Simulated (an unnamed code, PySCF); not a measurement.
Reaction R1 + 2 R2 → P1 + 2 P2, each structure at its B3LYP-D3(BJ)/def2-SVP stationary point, reached from a drawn start (curvature not checked).
P1, C4H14Al2O2 (SMILES [CH3][Al]([CH3])[OH].[CH3][Al]([CH3])[OH]) (charge 0, multiplicity 1):
```xyz
22

Al     0.00021    -0.00123    -1.43416
Al     0.00035    -0.00002     1.43460
O      1.22148     0.01850     0.00013
H      2.03119     0.54075    -0.00008
O     -1.22073    -0.02162     0.00025
H     -2.03001    -0.54440     0.00054
C      0.06906     1.72398    -2.36409
H     -0.77768     1.84791    -3.06233
H      0.03779     2.57481    -1.66143
H      0.98685     1.83285    -2.97002
C     -0.06894    -1.72533    -2.36613
H     -0.03843    -2.57715    -1.66462
H     -0.98682    -1.83235    -2.97227
H      0.77774    -1.84919    -3.06449
C      0.07093     1.72611     2.36272
H      0.02805     2.57605     1.65968
H     -0.76796     1.84695     3.07071
H      0.99537     1.83928     2.95760
C     -0.07130    -1.72346     2.36762
H     -0.99581    -1.83408     2.96287
H     -0.02887    -2.57554     1.66716
H      0.76754    -1.84283     3.07594
```
R1, C4H16Al2N2 (SMILES [CH3][Al]([CH3])[NH2].[CH3][Al]([CH3])[NH2]) (charge 0, multiplicity 1):
```tsv
atom	x (Å)	y (Å)	z (Å)
Al	-0.0401	-0.0009	-1.4292
Al	0.0401	0.0003	1.4294
N	1.3672	0.0020	-0.0383
H	1.9798	0.8198	-0.0558
H	1.9811	-0.8149	-0.0551
N	-1.3672	-0.0051	0.0385
H	-1.9830	0.8103	0.0554
H	-1.9778	-0.8244	0.0558
C	-0.0702	1.7412	-2.3466
H	-0.9710	1.8658	-2.9738
H	-0.0564	2.5869	-1.6351
H	0.7980	1.8733	-3.0169
C	-0.0613	-1.7421	-2.3486
H	-0.0368	-2.5886	-1.6384
H	-0.9647	-1.8730	-2.9708
H	0.8039	-1.8665	-3.0241
C	0.0609	1.7435	2.3451
H	0.0392	2.5882	1.6327
H	-0.8061	1.8704	3.0179
H	0.9627	1.8750	2.9694
C	0.0706	-1.7400	2.3501
H	-0.7954	-1.8695	3.0236
H	0.0531	-2.5871	1.6403
H	0.9733	-1.8648	2.9745
```
R2: H2O (SMILES O), charge 0, multiplicity 1.
P2: NH3 (SMILES N), charge 0, multiplicity 1.

P less R. No zero-point or thermal terms. One arrangement of each flexible species, with no search for the lowest. No counterpoise correction.

Run with the unnamed code (Gaussian orbitals); PySCF for the D3/D4 terms. All values are computed, each at the level named.

### Question
One of these levels gives -0.778 eV for the reaction energy. Name it.
A) r2SCAN-D4/def2-TZVPP
B) B3LYP/def2-TZVPP
C) PBE-D4/def2-TZVPP

### Answer
C, PBE-D4/def2-TZVPP. The others give -0.924 (r2SCAN-D4/def2-TZVPP), -1.030 (B3LYP/def2-TZVPP)

The unnamed code is a quantum-chemistry and plane-wave program.
